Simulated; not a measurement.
The numbers below are computed, except where a source is named.
Al I, configuration [Ne] 3p1 3d2 (not the ground configuration). Code: a radial shooting solver on a logarithmic mesh with Libxc functionals. Model: scalar-relativistic Kohn-Sham, LDA (Slater exchange, Perdew-Wang correlation), spin-polarised, spherical densities, finite nucleus; open shells are filled with parallel spins first; Fermi nuclear charge, rms radius 3.061 fm.

Local quantities along the radius. ELF = 1/(1 + alpha^2) is the electron localisation function; alpha = (tau - tau_W)/tau_unif compares the Pauli kinetic energy density with that of the uniform gas (summed over spins); 4 pi r^2 rho is in e/bohr; -r V(r) is the screened charge that the Kohn-Sham potential of spin up presents (atomic units); s = |grad rho|/(2 (3 pi^2)^(1/3) rho^(4/3)) is the reduced gradient. tau is taken from the large components.

r (bohr),ELF,alpha,4 pi r^2 rho,-r V(r),s
0.007954,1.000,0.009224,0.9177,12.73,0.4174
0.01069,1.000,0.01011,1.541,12.64,0.4229
0.01426,1.000,0.01144,2.492,12.52,0.4326
0.01902,1.000,0.01351,3.910,12.36,0.4477
0.02537,1.000,0.01693,5.887,12.14,0.4700
0.03384,0.999,0.02291,8.399,11.87,0.5022
0.0455,0.999,0.03481,11.23,11.50,0.5500
0.06069,0.996,0.06000,13.56,11.04,0.6173
0.08094,0.985,0.1228,14.51,10.49,0.7127
0.108,0.915,0.3049,13.47,9.838,0.8350
0.144,0.579,0.8536,10.93,9.069,0.9243
0.1936,0.224,1.860,8.810,8.164,0.7577
0.2582,0.280,1.605,9.141,7.195,0.3903
0.3444,0.629,0.7677,11.36,6.161,0.3114
0.4593,0.829,0.4537,12.55,5.109,0.4377
0.6126,0.866,0.3936,10.47,4.149,0.6488
0.8236,0.796,0.5061,6.025,3.349,1.003
1.099,0.395,1.238,2.384,2.735,1.582
1.465,0.049,4.392,0.8263,2.251,1.692
1.954,0.139,2.485,0.6236,1.912,0.5775
2.606,0.269,1.648,0.6943,1.615,0.5958
3.476,0.238,1.791,0.6190,1.310,0.8264
4.674,0.171,2.202,0.4319,1.029,1.064
6.234,0.115,2.770,0.2431,0.8079,1.470
8.314,0.054,4.176,0.09636,0.6134,2.450
11.09,0.012,9.148,0.02195,0.4156,5.011
14.79,0.001,33.14,0.002379,0.2291,12.84

On this mesh the ELF has minima near r = 0.22, 1.5 bohr, which separate the shells, and maxima near 0.61 (0.87), 2.6 (0.27).

The calculation behind this needed 0.1 s of wall time on one thread of Intel Xeon Platinum 8375C. The host was shared with other jobs, which can slow a run.
